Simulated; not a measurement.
Series: mixed sandwiches, spin qubits among them. Isolated molecules, 0 K electronic values unless said otherwise. Each species was relaxed from one start; no search for lower structures was made at this level. Multiplicities of some members were assumed. In the def2 sets, heavy atoms carry core potentials.

Calculation: r2SCAN-D4/def2-TZVP // r2SCAN-D4/def2-SVP.

```csv
species,HOMO–LUMO gap (eV),mean distance from the central atom to its bonded neighbours (Å),HOMO (eV),charge on the central atom (Mulliken) (e),coordination number
CpV(C7H7) (trovacene),–,2.208,–,0.48,12
CpTi(C7H7) (troticene),___,2.249,-4.49,0.77,12
CpCr(C7H7),___,2.156,-3.31,___,12
CpCo(C4H4),3.50,2.005,-4.77,___,9
CpSc(cot),___,___,-5.08,0.83,13
CpY(cot),___,2.569,-5.02,0.94,13
[CpFe(C6H6)]+,3.59,2.067,-10.11,___,11
CpFe(C6H6),–,2.128,–,0.43,___
```

Problem. Complete the blanks.

Solution. 
- CpTi(C7H7) (troticene), HOMO–LUMO gap (eV): 1.93
- CpCr(C7H7), HOMO–LUMO gap (eV): 2.09
- CpCr(C7H7), charge on the central atom (Mulliken) (e): 0.41
- CpCo(C4H4), charge on the central atom (Mulliken) (e): 0.46
- CpSc(cot), HOMO–LUMO gap (eV): 3.51
- CpSc(cot), mean distance from the central atom to its bonded neighbours (Å): 2.402
- CpY(cot), HOMO–LUMO gap (eV): 3.90
- [CpFe(C6H6)]+, charge on the central atom (Mulliken) (e): 0.20
- CpFe(C6H6), coordination number: 11
